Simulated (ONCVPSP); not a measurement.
**Building the ONCV potential for silicon (PBE, scalar-relativistic).**

The input file (ONCVPSP 4.0.1):

```
# ATOM AND REFERENCE CONFIGURATION
# atsym  z   nc   nv     iexc    psfile
  Si 14.00    3    2        4      upf
#
#   n    l    f
    1    0    2.00
    2    0    2.00
    2    1    6.00
    3    0    2.00
    3    1    2.00
#
# PSEUDOPOTENTIAL AND OPTIMIZATION
# lmax
    2
#
#   l,   rc,      ep,       ncon, nbas, qcut
    0    1.80    0.00    4    7    3.50
    1    1.65    0.00    4    8    5.20
    2    1.90    0.24    4    8    6.00
#
# LOCAL POTENTIAL
# lloc, lpopt,  rc(5),   dvloc0
    4    3    1.55    1.00
#
# VANDERBILT-KLEINMAN-BYLANDER PROJECTORs
# l, nproj, debl
    0    2    1.00
    1    2    1.00
    2    3    0.90
#
# MODEL CORE CHARGE
# icmod, fcfact, rcfact
    2    0.30    0.70
#
# LOG DERIVATIVE ANALYSIS
# epsh1, epsh2, depsh
   -2.00    5.00    0.02
#
# OUTPUT GRID
# rlmax, drl
    6.00    0.01
#
# TEST CONFIGURATIONS
# ncnf
    4
# nvcnf
#   n    l    f
    2
    3    0    2.00
    3    1    1.00
#
    2
    3    0    2.00
    3    1    0.00
#
    2
    3    0    1.00
    3    1    0.00
#
    2
    3    0    1.00
    3    1    2.00
#
```

Command:

```bash
oncvpsp.x < Si.dat > Si.out
```

Output (shortened: citation, most of the input echo, consistency checks and plot data are left out):

```
ONCVPSP  (Optimized Norm-Conservinng Vanderbilt PSeudopotential)
scalar-relativistic version 4.0.1

#   n    l    f        energy (Ha)
    1    0    2.00    -6.5631993E+01
    2    0    2.00    -5.1265474E+00
    2    1    6.00    -3.5117357E+00
    3    0    2.00    -3.9736459E-01
    3    1    2.00    -1.4998149E-01

Reference configufation results
  iterations    26
  all-electron total energy (Ha)   -2.89836820D+02

Begin loop to  construct optimized pseudo wave functions
and semi-local pseudopoentials for all angular momenta

   Wellstate for l =  0  n =  4
     eigenvalue =   0.6026
     asymptotic potential =   1.1026
     half-point radius =  3.9159

Calculating optimized projector #   1

 for l=   0

    Fraction of norm inside rc  0.375305
    Optimizing pswf for qcut=   3.49 a_B^-1,  ecut=   6.10 Ha
    Residual kinetic energy error=  2.97D-03 Ha

    Energy error per electron        Cutoff
         Ha          eV             Ha
         0.01000     0.27211        4.58
         0.00100     0.02721       11.68
         0.00010     0.00272       31.94
         0.00001     0.00027       38.36

Calculating optimized projector #   2

 for l=   0

    Fraction of norm inside rc  0.188997
    Optimizing pswf for qcut=   3.49 a_B^-1,  ecut=   6.10 Ha
    Residual kinetic energy error=  4.81D-03 Ha

    Energy error per electron        Cutoff
         Ha          eV             Ha
         0.01000     0.27211        5.24
         0.00100     0.02721       10.28
         0.00010     0.00272       30.70
         0.00001     0.00027       52.79

   Wellstate for l =  1  n =  4
     eigenvalue =   0.8500
     asymptotic potential =   1.3500
     half-point radius =  3.9291

Calculating optimized projector #   1

 for l=   1

    Fraction of norm inside rc  0.156016
    Optimizing pswf for qcut=   5.19 a_B^-1,  ecut=  13.46 Ha
    Residual kinetic energy error=  3.94D-05 Ha

    Energy error per electron        Cutoff
         Ha          eV             Ha
         0.01000     0.27211        2.06
         0.00100     0.02721        3.11
         0.00010     0.00272        7.61
         0.00001     0.00027       62.78

Calculating optimized projector #   2

 for l=   1

    Fraction of norm inside rc  0.179662
    Optimizing pswf for qcut=   5.19 a_B^-1,  ecut=  13.46 Ha
    Residual kinetic energy error=  2.87D-03 Ha

    Energy error per electron        Cutoff
         Ha          eV             Ha
         0.01000     0.27211        3.38
         0.00100     0.02721       32.88
         0.00010     0.00272       92.82
         0.00001     0.00027      106.11

   Wellstate for l =  2  n =  3
     eigenvalue =   0.2400
     asymptotic potential =   0.7400
     half-point radius =  4.8255

   Wellstate for l =  2  n =  4
     eigenvalue =   1.1400
     asymptotic potential =   1.6400
     half-point radius =  4.0264

   Wellstate for l =  2  n =  5
     eigenvalue =   2.0400
     asymptotic potential =   2.5400
     half-point radius =  4.3245

Calculating optimized projector #   1

 for l=   2

    Fraction of norm inside rc  0.172089
    Optimizing pswf for qcut=   6.01 a_B^-1,  ecut=  18.04 Ha
    Residual kinetic energy error=  2.03D-05 Ha

    Energy error per electron        Cutoff
         Ha          eV             Ha
         0.01000     0.27211        6.87
         0.00100     0.02721       11.80
         0.00010     0.00272       15.62
         0.00001     0.00027       25.24

Calculating optimized projector #   2

 for l=   2

    Fraction of norm inside rc  0.292156
    Optimizing pswf for qcut=   6.01 a_B^-1,  ecut=  18.04 Ha
    Residual kinetic energy error=  2.37D-04 Ha

    Energy error per electron        Cutoff
         Ha          eV             Ha
         0.01000     0.27211       11.41
         0.00100     0.02721       15.76
         0.00010     0.00272       20.10
         0.00001     0.00027       44.67

Calculating optimized projector #   3

 for l=   2

    Fraction of norm inside rc  0.170081
    Optimizing pswf for qcut=   6.01 a_B^-1,  ecut=  18.04 Ha
    Residual kinetic energy error=  8.36D-04 Ha

    Energy error per electron        Cutoff
         Ha          eV             Ha
         0.01000     0.27211       13.32
         0.00100     0.02721       17.71
         0.00010     0.00272       24.33
         0.00001     0.00027       52.50

Construct Vanderbilt / Kleinmman-Bylander projectors

B matrix Hermiticity error, ll=   0
   1   2    4.3464E-05

  Orthonormal projector coefficients  3.5184E+00  9.1237E-01

B matrix Hermiticity error, ll=   1
   1   2    3.1202E-05

  Orthonormal projector coefficients  2.5654E+01  4.3779E-01

B matrix Hermiticity error, ll=   2
   1   2    2.0684E-05
   1   3   -3.5930E-05
   2   3    3.3473E-05

  Orthonormal projector coefficients -1.3362E+01 -3.1864E+00 -6.7341E-01

Model core correction analysis
  based on d2Exc/dn_idn_j

d2excae - all-electron derivatives

   -3.640456D-02   -2.812840D-02
   -2.812867D-02   -2.725833D-02

d2excps - pseudofunction derivatives with no core correction

   -3.916625D-02   -2.940790D-02
   -2.941057D-02   -2.777899D-02

rms 2nd derivative error    1.671705E-03

amplitude prefactor, scale prefactor
   12.7141    1.1368

d2excps - pseudofunction derivatives with core correction

   -3.776208D-02   -2.897026D-02
   -2.897211D-02   -2.771442D-02

rms 2nd derivative error    9.315315E-04

Pseudoatom total energy   -3.766156

Diagnostic tests using Vanderbilt-Kleinman-Bylander pseudopotentials
  1 or more projectors used as specified by nproj input data

   l    rcore       rmatch      e in        delta e   norm test  slope test

   0   1.8104438   1.8654128  -0.3973646  -0.0000019   1.0000238   1.0000618
   0   1.8104438   1.8654128   0.6026354   0.0000014   1.0001036   1.0001036

   1   1.6550661   1.7053175  -0.1499815   0.0000018   1.0000204   1.0000148
   1   1.6550661   1.7053175   0.8500185   0.0000082   1.0000996   1.0000996

   2   1.9105873   1.9685968   0.2400000   0.0000038   1.0000389   1.0000389
   2   1.9105873   1.9685968   1.1400000   0.0000037   1.0000705   1.0000705
   2   1.9105873   1.9685968   2.0400000  -0.0000003   1.0001085   1.0001085

 Testing for bound ghosts
   n   l    E NL Schr. Eq   E Basis Diag.   E Cutoff

   1   0       -0.397366       -0.392522     56.95

   2   1       -0.149980       -0.113400    109.55

 Testing for highly-localized positive-energy ghosts
       l    <radius>/rc     E Basis Diag.   E Cutoff

       1        0.906471      104.507108    109.55  WARNING - GHOST(+)

Test configuration 0

   n   l     f        eae           eps        diff
   1   0  2.0000  -65.63199305
   2   0  2.0000   -5.12654738
   2   1  6.0000   -3.51173570
   3   0  2.0000   -0.39736459   -0.39736645   -1.86D-06
   3   1  2.0000   -0.14998149   -0.14997971    1.78D-06

    Total energies and differences
      AE_ref= -2.89836820D+02  AE_tst= -2.89836820D+02  dif=  0.00D+00
      PS_ref= -3.76615562D+00  PS_tst= -3.76615562D+00  dif=  8.88D-16
      PSP excitation error= -8.88D-16

Test configuration 1

   n   l     f        eae           eps        diff
   1   0  2.0000  -65.98789348
   2   0  2.0000   -5.47570426
   2   1  6.0000   -3.86146401
   3   0  2.0000   -0.69950321   -0.69924946    2.54D-04
   3   1  1.0000   -0.42834919   -0.42819072    1.58D-04

    Total energies and differences
      AE_ref= -2.89836820D+02  AE_tst= -2.89552380D+02  dif=  2.84D-01
      PS_ref= -3.76615562D+00  PS_tst= -3.48174938D+00  dif=  2.84D-01
      PSP excitation error=  3.40D-05

Test configuration 2

   n   l     f        eae           eps        diff
   1   0  2.0000  -66.43699071
   2   0  2.0000   -5.90942986
   2   1  6.0000   -4.29635628
   3   0  2.0000   -1.04868596   -1.04729549    1.39D-03

    Total energies and differences
      AE_ref= -2.89836820D+02  AE_tst= -2.88964655D+02  dif=  8.72D-01
      PS_ref= -3.76615562D+00  PS_tst= -2.89453111D+00  dif=  8.72D-01
      PSP excitation error=  5.41D-04

Test configuration 3

   n   l     f        eae           eps        diff
   1   0  2.0000  -67.01663042
   2   0  2.0000   -6.46352154
   2   1  6.0000   -4.85157200
   3   0  1.0000   -1.45115744   -1.44553369    5.62D-03

    Total energies and differences
      AE_ref= -2.89836820D+02  AE_tst= -2.87716225D+02  dif=  2.12D+00
      PS_ref= -3.76615562D+00  PS_tst= -1.64915741D+00  dif=  2.12D+00
      PSP excitation error=  3.60D-03

Test configuration 4

   n   l     f        eae           eps        diff
   1   0  2.0000  -66.04811752
   2   0  2.0000   -5.53439407
   2   1  6.0000   -3.91967389
   3   0  1.0000   -0.72644023   -0.72610732    3.33D-04
   3   1  2.0000   -0.45152759   -0.45123234    2.95D-04

    Total energies and differences
      AE_ref= -2.89836820D+02  AE_tst= -2.89279311D+02  dif=  5.58D-01
      PS_ref= -3.76615562D+00  PS_tst= -3.20873987D+00  dif=  5.57D-01
      PSP excitation error=  9.32D-05
```

The run took about 4.3 s on one core of a shared server CPU.
